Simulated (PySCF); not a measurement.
# Lv¹⁰⁴⁺ (livermorium, charge +104): Hartree-Fock from Schrödinger to Dirac-Coulomb

Occupied: 1s1/2, 2s1/2, 2p1/2, 2p3/2, 3s1/2. Hartree-Fock calculated with PySCF 2.14 in an even-tempered Gaussian basis (18 s from 24 bohr⁻², ratio 2.3; 17 p from 29 bohr⁻², ratio 2.3), Gaussian nucleus throughout. NR is non-relativistic, sf-X2C the spin-free one-electron X2C Hamiltonian, X2C adds the bare one-electron spin-orbit term, X2C-SNSO screens it by Boettger's factors, DC is four-component Dirac-Coulomb, and the Gaunt term is added at first order (total energies over the DC spinors, levels after relaxing the spinors in that mean field). QED terms are absent. Levels marked empty are virtual spinors of this ion; the basis has s and p functions only, so 3d, which can lie below the n = 4 levels, is absent.

```
Hamiltonian  E (hartree)  E − E(DC) (hartree)  CPU seconds
         NR  -27198.7855            6820.8474         0.62
     sf-X2C  -33599.4024             420.2305         0.46
        X2C  -33991.4101              28.2227         0.46
   X2C-SNSO  -33973.7057              45.9271         0.45
         DC  -34019.6329               0.0000           22
   DC+Gaunt  -33946.7532              72.8796           36
```

| level (eV) | NR | sf-X2C | X2C | X2C-SNSO | DC | DC+Gaunt |
| --- | --- | --- | --- | --- | --- | --- |
| 1s1/2 | -174974.2 | -224527.3 | -224203.4 | -224218.2 | -224771.8 | -223601.7 |
| 2s1/2 | -40855.8 | -56016.8 | -55931.9 | -55935.6 | -56051.1 | -55889.0 |
| 2p1/2 | -40217.4 | -44318.5 | -55325.8 | -55002.4 | -55160.7 | -54889.5 |
| 2p3/2 | -40217.4 | -44318.5 | -41413.4 | -41457.5 | -41508.9 | -41379.1 |
| 3s1/2 | -17482.4 | -22271.7 | -22255.6 | -22256.3 | -22284.4 | -22240.3 |
| 3p1/2 (empty) | -17100.5 | -18801.5 | -21797.2 | -21713.4 | -21755.6 | -21687.3 |
| 3p3/2 (empty) | -17100.5 | -18801.5 | -17962.3 | -17975.2 | -17987.3 | -17952.9 |
| 4s1/2 (empty) | -9574.0 | -11583.1 | -11576.8 | -11577.1 | -11587.7 | -11571.4 |

```
interval (eV)      sf-X2C    X2C  X2C-SNSO     DC  DC+Gaunt
2p3/2 − 2p1/2  -3.094e-11  13910     13540  13650     13510
3p3/2 − 3p1/2  -6.651e-10   3835      3738   3768      3734
```

Weight of the small component: 1s1/2 0.226, 2s1/2 0.0572, 2p1/2 0.0579, 2p3/2 0.0430, 3s1/2 0.0223, 3p1/2 0.0222, 3p3/2 0.0182, 4s1/2 0.0115.

The whole ladder took 65 s of wall time on 1 thread of AMD EPYC 7R43 64-Core Processor (shared host), launched as `OMP_NUM_THREADS=1 python relrun3.py TASK.json OUT` (a driver that calls PySCF for each Hamiltonian).
